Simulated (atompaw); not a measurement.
hafnium: PAW (atompaw) pseudisation with PBE, scalar-relativistic reference atom.

atompaw 4.2.0.5 input, output lines left out:

```
Hf 72
GGA-PBE scalarrelativistic loggrid 2001 logderivrange -8 5 326
6 6 5 4 0 0
6 0 0
6 1 0
5 2 2
0 0 0
c
c
c
c
v
v
c
c
c
v
v
c
c
v
c
2
2.15 2.05 1.45 1.25
n
n
y
2.65
n
custom polynom vanderbiltortho sinc
bessel
1.60
2.15
1.50
2.15
2.10
2.15
```

All-electron outer shells of the reference configuration (PBE, scalar-relativistic, ld1.x):

| shell | level (eV) | outermost node (bohr) | outermost maximum (bohr) |
| --- | --- | --- | --- |
| 5s | -82.08 | 0.55 | 1.01 |
| 5p | -50.63 | 0.60 | 1.16 |
| 4f | -31.91 | – | 0.45 |
| 6s | -17.50 | 1.36 | 2.68 |
| 5d | -16.70 | 0.67 | 1.65 |
| 6p | -12.02 | 1.62 | 3.36 |

Q: Does the generator finish with these settings?

A: Yes, a potential is produced.

Q: Estimate the cutoffs (Ry, on a coarse ladder) from which the occupation-weighted sum of valence levels, in a spherical-Bessel basis at the reference potential, stays within 10 and 1 mRy of its value at 400 Ry.

A: 25 Ry and 45 Ry.

Q: What does a ghost test show?

A: No extra level below or beside the all-electron valence levels (s, p, d, f tested).

Q: Is the overlap operator S = 1 + Σ q|β⟩⟨β| positive definite (Bessel basis up to 400 Ry)?

A: Yes: its lowest eigenvalue is 0.47 (p channel).

Time and hardware: the atompaw run behind this took 8.2 s of wall time on one thread (processor not recorded).
